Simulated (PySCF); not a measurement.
**`C=C(C)P1(=O)CCOCC1`: 4 charge schemes on one density**

C7H13O2P.
Structure used (GFN2-xTB), in Å, numbered top down from 1:
```xyz
23
C7H13O2P angstrom
C     -2.230   -0.557   -1.087
C     -1.859   -0.106    0.102
C     -2.788    0.222    1.221
P     -0.100    0.178    0.520
O      0.126    0.680    1.881
C      0.606    1.275   -0.781
C      2.125    1.195   -0.623
O      2.630   -0.099   -0.849
C      2.295   -1.017    0.164
C      0.810   -1.384    0.165
H     -3.268   -0.723   -1.330
H     -1.518   -0.779   -1.864
H     -2.656    1.265    1.507
H     -3.826    0.045    0.949
H     -2.530   -0.379    2.093
H      0.263    2.296   -0.599
H      0.306    0.961   -1.779
H      2.397    1.534    0.388
H      2.624    1.834   -1.358
H      2.560   -0.605    1.149
H      2.910   -1.901   -0.029
H      0.519   -1.810   -0.794
H      0.599   -2.098    0.963
```

Density: PBE0/pcSseg-1 (PySCF); schemes: Mulliken, IAO, Hirshfeld and ESP-fitted. One conformer (not necessarily the lowest) at the GFN2-xTB geometry, without solvent, vibrations or thermal averaging.

Task: Which atoms carry the lowest charge in the Mulliken, IAO, Hirshfeld and ESP-fitted schemes?

Result: The schemes don't all agree: Mulliken C2 (-0.640); IAO O5 (-0.936); Hirshfeld O5 (-0.398); ESP-fitted O5 (-0.670).

Task: For which atoms does the sign change between the 4 schemes (beyond +0.03 e in one, beyond −0.03 e in another)?

Result: C2, C7 and C9.

Task: Which atoms carry the highest charge in the Mulliken, IAO, Hirshfeld and ESP-fitted schemes?

Result: All schemes agree: Mulliken P4 (+0.919); IAO P4 (+1.500); Hirshfeld P4 (+0.430); ESP-fitted P4 (+0.937).

Task: Give the atomic charges in each scheme.

Result: In e:

```json
{"atom": "C1", "environment": "terminal =CH2 carbon", "Mulliken": "-0.040", "IAO": "-0.310", "Hirshfeld": "-0.096", "ESP-fitted": "-0.625"}
{"atom": "C2", "environment": "fully substituted alkene carbon", "Mulliken": "-0.640", "IAO": "-0.229", "Hirshfeld": "-0.035", "ESP-fitted": "+0.041"}
{"atom": "C3", "environment": "allylic carbon", "Mulliken": "-0.146", "IAO": "-0.421", "Hirshfeld": "-0.118", "ESP-fitted": "-0.393"}
{"atom": "P4", "environment": "phosphoryl phosphorus", "Mulliken": "+0.919", "IAO": "+1.500", "Hirshfeld": "+0.430", "ESP-fitted": "+0.937"}
{"atom": "O5", "environment": "phosphoryl oxygen", "Mulliken": "-0.606", "IAO": "-0.936", "Hirshfeld": "-0.398", "ESP-fitted": "-0.670"}
{"atom": "C6", "environment": "sp3 carbon bound to phosphorus", "Mulliken": "-0.410", "IAO": "-0.533", "Hirshfeld": "-0.125", "ESP-fitted": "-0.313"}
{"atom": "C7", "environment": "sp3 carbon bound to oxygen", "Mulliken": "+0.050", "IAO": "-0.054", "Hirshfeld": "+0.003", "ESP-fitted": "+0.135"}
{"atom": "O8", "environment": "cyclic ether oxygen", "Mulliken": "-0.510", "IAO": "-0.399", "Hirshfeld": "-0.148", "ESP-fitted": "-0.434"}
{"atom": "C9", "environment": "sp3 carbon bound to oxygen", "Mulliken": "+0.050", "IAO": "-0.054", "Hirshfeld": "+0.003", "ESP-fitted": "+0.168"}
{"atom": "C10", "environment": "sp3 carbon bound to phosphorus", "Mulliken": "-0.410", "IAO": "-0.533", "Hirshfeld": "-0.125", "ESP-fitted": "-0.338"}
{"atom": "H11", "environment": "vinylic hydrogen", "Mulliken": "+0.118", "IAO": "+0.152", "Hirshfeld": "+0.051", "ESP-fitted": "+0.256"}
{"atom": "H12", "environment": "vinylic hydrogen", "Mulliken": "+0.115", "IAO": "+0.144", "Hirshfeld": "+0.046", "ESP-fitted": "+0.213"}
{"atom": "H13", "environment": "methyl hydrogen", "Mulliken": "+0.142", "IAO": "+0.165", "Hirshfeld": "+0.050", "ESP-fitted": "+0.131"}
{"atom": "H14", "environment": "methyl hydrogen", "Mulliken": "+0.113", "IAO": "+0.145", "Hirshfeld": "+0.048", "ESP-fitted": "+0.141"}
{"atom": "H15", "environment": "methyl hydrogen", "Mulliken": "+0.142", "IAO": "+0.165", "Hirshfeld": "+0.050", "ESP-fitted": "+0.131"}
{"atom": "H16", "environment": "methylene hydrogen", "Mulliken": "+0.159", "IAO": "+0.163", "Hirshfeld": "+0.054", "ESP-fitted": "+0.090"}
{"atom": "H17", "environment": "methylene hydrogen", "Mulliken": "+0.146", "IAO": "+0.152", "Hirshfeld": "+0.042", "ESP-fitted": "+0.102"}
{"atom": "H18", "environment": "methylene hydrogen", "Mulliken": "+0.122", "IAO": "+0.129", "Hirshfeld": "+0.037", "ESP-fitted": "+0.045"}
{"atom": "H19", "environment": "methylene hydrogen", "Mulliken": "+0.128", "IAO": "+0.155", "Hirshfeld": "+0.049", "ESP-fitted": "+0.074"}
{"atom": "H20", "environment": "methylene hydrogen", "Mulliken": "+0.122", "IAO": "+0.129", "Hirshfeld": "+0.037", "ESP-fitted": "+0.039"}
{"atom": "H21", "environment": "methylene hydrogen", "Mulliken": "+0.128", "IAO": "+0.154", "Hirshfeld": "+0.049", "ESP-fitted": "+0.064"}
{"atom": "H22", "environment": "methylene hydrogen", "Mulliken": "+0.146", "IAO": "+0.152", "Hirshfeld": "+0.042", "ESP-fitted": "+0.112"}
{"atom": "H23", "environment": "methylene hydrogen", "Mulliken": "+0.159", "IAO": "+0.163", "Hirshfeld": "+0.054", "ESP-fitted": "+0.095"}
```

Mean size of the charges over all atoms: IAO 0.302 e, ESP-fitted 0.241 e, Mulliken 0.240 e, Hirshfeld 0.091 e. Each set sums to the total charge, 0, to within 0.001 e. The ESP scheme fits charges at the nuclei, held to the total charge, to the electrostatic potential on points at 1.4 to 2.0 times the van der Waals radii.

Task: How closely do the schemes follow one another over all atoms?

Result: Correlation coefficient and root-mean-square difference: IAO with Hirshfeld 0.98, 0.306 e; Hirshfeld with ESP-fitted 0.93, 0.209 e; IAO with ESP-fitted 0.92, 0.186 e; Mulliken with IAO 0.92, 0.191 e; Mulliken with Hirshfeld 0.89, 0.214 e; Mulliken with ESP-fitted 0.81, 0.206 e.

Task: How many electrons does the ESP-fitted scheme count on C9?

Result: Z − q = 6 − (+0.168) = 5.832.

Task: Sum the charges by element, for elements with more than one atom.

Result: 
```csv
element,atoms,Mulliken,IAO,Hirshfeld,ESP-fitted
C,7,-1.545,-2.135,-0.492,-1.325
O,2,-1.116,-1.335,-0.546,-1.105
H,13,+1.742,+1.969,+0.609,+1.494
```

The PBE0/pcSseg-1 NMR shielding run behind this (23 atoms in its input) took 2.6 min (wall time) on one thread (processor not recorded).
